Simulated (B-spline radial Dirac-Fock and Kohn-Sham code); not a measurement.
## Elastic scattering of 210 eV electrons by the Es atom

Level of theory: relativistic (Dirac) partial waves in the static field of the Dirac-Fock atom with Furness-McCarthy exchange, without polarisation or absorption potentials; a radial B-spline solver. Below a few hundred eV the neglected polarisation potential matters, most of all at small angles.

```
θ (°)  dσ/dΩ (a₀²/sr)  Sherman function
    0             122             0.000
  0.5             122             0.000
    1             120             0.000
    2             114            -0.001
    4            91.3            -0.002
    8            40.3            -0.008
   12            12.4            -0.029
   16            4.06            -0.073
   24            3.22            -0.005
   32            2.80             0.086
   45           0.566             0.383
   60           0.581            -0.264
   75           0.753            -0.264
   90           0.851             0.025
  105           0.305             0.291
  120           0.213            -0.143
  135           0.742            -0.126
  150           0.120            -0.261
  165            1.19             0.019
  180            2.82             0.000
```

The total elastic cross section is 16.6 a₀², the first transport cross section 7.26 a₀² and the second, weighted with (3/2) sin²θ, 8.16 a₀². The mean deflection is ⟨1 − cos θ⟩ = 0.438, and 18 % of the collisions scatter beyond 90°.

On this grid of angles the cross section has minima near 45°, 120°, 150°, from interference among the few low partial waves with large phase shifts.

Values without a named source are computed, but for edge energies of neutral atoms, which are taken from tables.
